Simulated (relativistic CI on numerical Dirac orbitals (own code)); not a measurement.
**Level scheme of Fl100+**

Computed by Dirac-Coulomb-Breit CI, separate exchange-only KLI orbitals for each configuration, a model potential for QED, unscaled Slater integrals (own radial code, finite nucleus).

Configurations in the expansion (outside the closed core [Ne]): 3s2 3p2, 3s2 3p 3d, 3s 3p3, 3s2 3d2, 3p4, 3s 3p2 3d, 3p2 3d2, 3s 3p 3d2, 3p3 3d, 3s2 3d 4s, 3s2 3p 4s, 3s2 3d 4p, 3s2 3p 4p, 3s 3p 3d 4s, 3s2 3p 4d, 3p3 4s, 3s2 3p 4f, 3s 3p 3d 4p, 3s 3p2 4s, 3p3 4p, 3p2 3d 4s, 3s 3p2 4p, 3s2 4s2, 3p2 3d 4p, 3s2 3p 5s, 3s 3p2 4d, 3s2 4s 4p, 3s 3p2 4f, 3s2 3p 5p, 3s2 3p 5d, 3s2 4p2, 3s2 3p 5f, 3s2 3p 5g, 3s 3p 4s2, 3s 3p 4s 4p, 3s2 3p 6s. Levels of other configurations are missing.

The lowest level is 3s2 3p2 3P_0, with 67 % of that term; Hund's rules for 3s2 3p2 give 3P with J = 0, in agreement.

| No. | Configuration | Term | J | E (Ry) | % | Next component (%) | Landé g |
| --- | --- | --- | --- | --- | --- | --- | --- |
| 1 | 3s2 3p2 | 3P | 0 | 0.000 | 67 | 33 1S |  |
| 2 | 3s2 3p2 | 3P | 1 | 243.404 | 100 |  | 1.469 |
| 3 | 3s2 3p2 | 1D | 2 | 244.337 | 66 | 34 3P | 1.127 |
| 4 | 3s 3p3 | 3P° | 2 | 267.889 | 48 | 23 5S° | 1.449 |
| 5 | 3s 3p3 | 1P° | 1 | 270.613 | 23 | 21 3D° | 1.030 |
| 6 | 3s2 3p 3d | 3F° | 2 | 271.185 | 73 | 19 1D° | 0.742 |
| 7 | 3s2 3p 3d | 3D° | 1 | 278.440 | 36 | 23 1P° | 0.897 |
| 8 | 3s 3p2 3d | 3D | 1 | 296.452 | 49 | 33 5F | 0.459 |
| 9 | 3s 3p2 3d | 3D | 2 | 297.517 | 30 | 17 3F | 1.069 |
| 10 | 3s2 3p 3d | 3P° | 2 | 317.258 | 48 | 35 3D° | 1.260 |
| 11 | 3s2 3p 3d | 3F° | 3 | 317.649 | 46 | 32 1F° | 1.075 |
| 12 | 3s 3p2 3d | 3D | 3 | 341.887 | 40 | 16 5D | 1.301 |
| 13 | 3s 3p2 3d | 3D | 2 | 343.958 | 27 | 24 3F | 1.029 |
| 14 | 3s2 3p2 | 3P | 2 | 489.235 | 66 | 33 1D | 1.296 |
| 15 | 3s2 3p2 | 1S | 0 | 491.858 | 66 | 33 3P |  |
| 16 | 3s 3p3 | 3D° | 2 | 509.712 | 50 | 43 5S° | 1.487 |
| 17 | 3s 3p3 | 3D° | 3 | 512.262 | 95 | 3 3s2 3p 3d 3F° | 1.282 |
| 18 | 3s 3p3 | 3P° | 0 | 513.208 | 78 | 21 3s2 3p 3d 3P° |  |
| 19 | 3s 3p3 | 1D° | 2 | 514.819 | 47 | 19 3s2 3p 3d 3D° | 1.099 |
| 20 | 3s 3p3 | 3P° | 1 | 515.273 | 23 | 19 3S° | 1.216 |
| 21 | 3s 3p3 | 3P° | 1 | 517.281 | 36 | 25 3S° | 1.293 |
| 22 | 3s2 3p 3d | 3F° | 3 | 519.932 | 50 | 38 1F° | 1.044 |
| 23 | 3s2 3p 3d | 3P° | 0 | 521.602 | 78 | 22 3s 3p3 3P° |  |
| 24 | 3s2 3p 3d | 3P° | 1 | 521.602 | 37 | 27 3D° | 1.114 |
| 25 | 3s2 3p 3d | 3D° | 2 | 521.753 | 30 | 30 3s 3p3 1D° | 1.030 |
| 26 | 3s 3p2 3d | 5F | 2 | 536.112 | 36 | 23 3F | 1.060 |
| 27 | 3s 3p2 3d | 5D | 0 | 536.743 | 77 | 17 3P |  |
| 28 | 3s 3p2 3d | 5D | 1 | 536.986 | 47 | 24 5F | 1.060 |
| 29 | 3s 3p2 3d | 5F | 3 | 537.725 | 38 | 36 3F | 1.081 |
| 30 | 3s 3p2 3d | 3G | 4 | 539.972 | 34 | 27 3F | 1.101 |

Energies count from the lowest computed level; ° marks odd parity.

The mean weight of the leading LS term, summed over parents, in these 30 levels is 51 %, and that of the leading jj configuration (from the same eigenvectors) 90 %, so jj coupling describes them better and the LS labels are nominal.

At this charge energies of transitions that change n are usually good to better than 1 %, and those within a shell (Δn = 0) to a few per cent.

LS names give the leading component of a level, which can be under half, so a name can repeat, a term be missing and a line seem to break the LS rules.

Time and hardware: the run behind this took 3.8 s of wall time on one thread (processor not recorded).
